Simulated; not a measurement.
`BCl` + `NC[CH2][ZnH]` → `Cl[BH][ZnH]` + `CCN`  (formal exchange of groups at a B–H bond)

Calculated with an electronic-structure code (gas phase, PBE0-D4/def2-TZVP geometries, no zero-point term in ΔE). CCSD(T)/CBS adds triple-zeta CCSD(T) − MP2 to the extrapolated MP2 energy (def2 sets, frozen cores). This one scheme is used for every species. DFT in def2-TZVPP. Scalar relativity is left out up to krypton. One conformer a species, not always the lowest. Close contacts that the SMILES don't draw, and that count in the energies: Zn···N 2.48 Å in `NC[CH2][ZnH]`.

| level | ΔE (kJ/mol) |
| --- | --- |
| LDA (SPW92) | 14.5 |
| PBE-D4 | 5.3 |
| PBE0 | 4.2 |
| LC-ωPBE | 7.6 |

Q: What does CCSD(T)/CBS give? (Estimate.)

A: Computed: +11.4 kJ/mol. The listed levels differ from it by 3.1, -6.1, -7.2, -3.8 kJ/mol.

Largest T1 diagnostic among the species: 0.015.

The D4 term adds +5.1 kJ/mol with B3LYP and +2.7 kJ/mol with PBE0; it sums over pairs of atoms, weighted by their polarisabilities, and B3LYP, whose exchange is more repulsive, gets the larger term. In def2-TZVPP, CCSD(T) changes the Hartree–Fock value by +12.3 kJ/mol (the triples alone add +2.3 kJ/mol) and MP2 changes it by +18.8 kJ/mol. From BLYP to BHLYP (50 % exact exchange), in def2-TZVPP and without D4, ΔE moves by +6.2 kJ/mol.

B3LYP here is the variant with VWN-RPA as its local correlation; programs differ in this.

CCSD(T)/CBS has its own doubt, a few kJ/mol, so smaller differences from it don't rank the levels.

Wall times of runs on species here (4 to 11 atoms): PBE-D4/def2-TZVPP single point (4 runs), 0.6 to 3.6 s each; LC-wPBE/def2-TZVPP single point (2 runs), 2 to 3.7 s each; PBE0-D4/def2-TZVP relaxation (4 runs), 3.1 to 35 s each; PBE0-D4/def2-TZVP vibrational analysis (4 runs), 3.1 s to 2.6 min each. They ran on 2 to 4 threads of Arm Neoverse V1 or virtual AMD Turin (where recorded). Some hosts were shared, so the times are rough. The program was a development build.
